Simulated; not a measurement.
Gas-phase electronic energies from the program, PBE0-D4/def2-TZVP geometries. CCSD(T)/CBS adds triple-zeta CCSD(T) − MP2 to the extrapolated MP2 energy (def2 sets, frozen cores). This one scheme is used for every species. One conformer a species, not always the lowest.

Reaction (formal exchange of groups at the Si–C bond): `C#C[Si](N)(O)S` + `C=N` → `N=C[Si](N)(O)S` + acetylene

```tsv
level	ΔE (kJ/mol)
SCS-MP2/def2-TZVPP	41.4
MP2/def2-QZVPP	38.9
```

(1) What does CCSD(T)/CBS give? (Best estimate.)

Largest T1 diagnostic among the species: 0.013.

Answers

(1) The program gave: +35.4 kJ/mol. The listed levels differ from it by 6.0, 3.5 kJ/mol.

In def2-TZVPP, CCSD(T) changes the Hartree–Fock value by −10.2 kJ/mol (the triples alone add −1.2 kJ/mol) and MP2 changes it by −7.4 kJ/mol.

CCSD(T)/CBS has its own doubt, a few kJ/mol and more with outer-core shells, so smaller differences from it don't rank the levels.

Wall-clock times of runs on species here: PBE0-D4/def2-TZVP relaxation (4 runs), 2.4 to 53 s each. They ran on 2 to 4 threads of AMD EPYC 7R13 or Arm Neoverse V1 (where recorded), plus one NVIDIA H100 GPU for one of the runs. Some shared hosts and GPUs; development build.
